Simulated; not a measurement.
Start from `B[CH2][GeH2][NH2]` and change one atom or group to get `B[CH2][GeH2][SiH3]`.

PBE0-D4/def2-TZVP geometries, multiplicity 1. Each molecule was computed in one conformer, which needn't be the lowest.

Scalar relativity is left out up to krypton.

```csv
property,`B[CH2][GeH2][NH2]`
HOMO energy (B3LYP/def2-TZVPP) / eV,-7.22
LUMO energy (ωB97M-V/def2-TZVPP) / eV,0.98
LUMO energy (PBE0/def2-TZVPP) / eV,-0.90
LUMO energy (PBE/def2-TZVPP) / eV,-1.86
HOMO–LUMO gap (ωB97M-V/def2-TZVPP) / eV,10.76
LUMO energy (B3LYP/def2-TZVPP) / eV,-1.12
```

What does the change do to each property? (An estimate is asked.)

The program gave:
```
                               property  `B[CH2][GeH2][SiH3]`  shift
    HOMO energy (B3LYP/def2-TZVPP) / eV                 -8.00  -0.78
  LUMO energy (ωB97M-V/def2-TZVPP) / eV                  0.75  -0.23
     LUMO energy (PBE0/def2-TZVPP) / eV                 -1.11  -0.21
      LUMO energy (PBE/def2-TZVPP) / eV                 -2.04  -0.18
HOMO–LUMO gap (ωB97M-V/def2-TZVPP) / eV                 10.99   0.23
    LUMO energy (B3LYP/def2-TZVPP) / eV                 -1.30  -0.18
```

With PBE0 the HOMO falls by 0.76 eV and the LUMO falls by 0.21 eV, so the gap widens by about 0.55 eV. PBE moves the HOMO by -1.09 eV and ωB97M-V by -0.46 eV.

B3LYP here is the variant with VWN-RPA as its local correlation; programs differ in this.

Positive LUMOs are unbound, so they and the gaps depend on the basis.

Wall-clock times of runs on species here (12 to 13 atoms): PBE0-D4/def2-TZVPP single point (2 runs), 3.2 to 4.7 s each; wB97M-V/def2-TZVPP single point (2 runs), 13 to 17 s each; PBE0-D4/def2-TZVP relaxation (2 runs), 25 to 53 s each. They ran on 4 threads of Arm Neoverse V1. The hosts were shared, so the times are rough. The program was a development build.
